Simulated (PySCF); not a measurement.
## TDDFT excited states: C4H14Al2Se2

Compound: (Me2Al-mu-SeH)2, C4H14Al2Se2.
Z-matrix (Å and degrees, PBE0-D3(BJ)/def2-SVP geometry), rows numbered from 1:
```
Al
C   1  1.9575
C   1  1.9578  2  126.65
Se  1  2.5252  2  108.73  3  -127.42
Al  4  2.5245  1   82.00  2  -126.27
C   5  1.9576  4  108.86  1   125.82
C   5  1.9572  4  105.69  1   -95.22
Se  1  2.5259  2  109.37  3   128.32
H   2  1.1032  1  110.70  3    60.58
H   2  1.1022  1  112.97  3  -179.01
H   2  1.1031  1  110.96  3   -58.33
H   3  1.1033  1  110.63  2   -61.92
H   3  1.1021  1  113.26  2   177.60
H   3  1.1031  1  110.85  2    56.92
H   4  1.4719  1   94.52  2   -32.50
H   6  1.1034  5  110.83  4    68.65
H   6  1.1032  5  110.96  4  -172.39
H   6  1.1021  5  112.83  4   -51.82
H   7  1.1032  5  110.73  4   172.66
H   7  1.1027  5  113.17  4    52.22
H   7  1.1029  5  110.83  4   -68.46
H   8  1.4721  1   94.42  2    31.98
```

The calculation used PySCF 2.14.0, density-fitted response routines, TDDFT B3LYP/def2-SVPD, vertical, gas phase, core orbitals frozen in the response. The B3LYP/def2-SVPD calculation is non-relativistic and has no spin–orbit coupling, an omission that weighs most on selenium.

| state | E (eV) | E (kJ/mol) | λ (nm) | f | main configurations (H = HOMO, L = LUMO) |
| --- | --- | --- | --- | --- | --- |
| S1 | 5.58 | 539 | 222.0 | 0.015 | H→L (97%) |
| S2 | 5.78 | 558 | 214.5 | 0.016 | H-1→L (96%) |
| S3 | 6.01 | 580 | 206.2 | 0.045 | H-2→L (95%) |
| S4 | 6.02 | 581 | 206.0 | 0.012 | H-3→L (94%) |
| S5 | 6.08 | 587 | 203.9 | 0.0000 | H→L+1 (84%), H-4→L (12%) |
| S6 | 6.28 | 606 | 197.4 | 0.0002 | H-1→L+1 (81%), H-5→L (13%) |
| S7 | 6.38 | 616 | 194.3 | 0.176 | H→L+2 (92%) |
| S8 | 6.53 | 630 | 189.8 | 0.0000 | H-4→L (53%), H-3→L+1 (24%), H→L+1 (13%) |
| S9 | 6.57 | 634 | 188.8 | 0.021 | H-2→L+1 (74%), H-1→L+2 (23%) |
| S10 | 6.58 | 635 | 188.5 | 0.0002 | H→L+4 (77%), H-3→L+1 (15%) |
| S11 | 6.60 | 637 | 187.9 | 0.0003 | H-3→L+1 (58%), H-4→L (30%) |
| S12 | 6.60 | 637 | 187.7 | 0.0022 | H-5→L (61%), H→L+3 (25%) |
| S13 | 6.62 | 639 | 187.3 | 0.140 | H-1→L+2 (68%), H-2→L+1 (24%) |
| S14 | 6.68 | 644 | 185.6 | 0.017 | H→L+3 (57%), H-5→L (21%), H-1→L+1 (9%) |

Triplets (Tamm–Dancoff): T1 5.37 eV, H→L (87%); T2 5.47 eV, H-1→L (84%), H-1→L+2 (10%); T3 5.75 eV, H→L+1 (62%), H-4→L (25%); T4 5.84 eV, H-1→L+1 (55%), H-2→L (23%), H-5→L (11%).

The lowest singlet comes at 222 nm (539 kJ/mol) in the ultraviolet; it is weak; its leading configuration is HOMO→LUMO (97%). The most intense listed level is S7 at 6.38 eV (194 nm, f = 0.176), 0.80 eV above S1. S3/S4, S9/S10 and S11/S12 lie within about 0.01 eV of each other in each set. Löwdin shares by element: HOMO selenium 44%, carbon 22% or more (atoms not listed hold the other 34%); LUMO selenium 33%, hydrogen 23% or more (atoms not listed hold the other 43%). Of the 14 states listed, 8 reach f = 0.01 and 5 stay under 0.0005. The oscillator strengths of these states sum to 0.442; summed over the whole spectrum of an exact calculation they would give the number of electrons, 132 (Thomas–Reiche–Kuhn). The listed states span 1.09 eV, and the widest gap between neighbours is 0.23 eV (S2 to S3). Orbitals of the list HOMO-3 to LUMO+2 that lie within 0.01 eV of each other are written together with a slash and their weights summed (≥ marks a lower bound); for degenerate orbitals outside that list single weights are arbitrary. The window holds the lowest 15 singlets. The highest level found (6.75 eV, f 0.026 so far) is left out, since the window may have cut off a degenerate partner.

One conformer stands for the species.

Time and hardware: the TDDFT B3LYP/def2-SVPD run behind this (22 atoms in its input) took 57 s of wall time on 2 threads of AMD EPYC 9R45, with a peak memory of 2.1 GiB. The host was shared, so the time is rough.
